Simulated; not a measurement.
BrIMg, singlet, geometry from GFN2-xTB (such geometries of metal compounds can be far from the true shape) (core potentials on I).

The input:
Input:
```yaml
crystal:
  periodic: [false, false, false]
  atoms:
    - {symbol: Mg, position_ang: [0.40066656, 0.35093463, -0.48315399]}
    - {symbol: Br, position_ang: [-0.24839489, 2.24387780, -1.71212472]}
    - {symbol: I, position_ang: [0.07331740, -1.56126300, 1.24004176]}
basis:
  gaussian:
    orbitals: def2-SVPD
hamiltonian:
  xc: pbe
```

**Question.** What does this run give for the total energy, number of basis functions?

**Answer.** 
```
Quantity                           Value
-------------------------  -------------
total energy               -3071.1740 Eh
number of basis functions             97
```
